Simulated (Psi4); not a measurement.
calcium atom (Ca), singlet.

Here is a job for Psi4.
```
memory 2 GB

molecule {
0 1
  Ca    0.00000000    0.00000000    0.00000000
}

set basis def2-tzvp

energy('pbe0')
print_variables()
```

Estimate the number of basis functions that PBE0/def2-TZVP returns for this input.

36

Predict the total energy from PBE0/def2-TZVP.

-677.3759 Eh
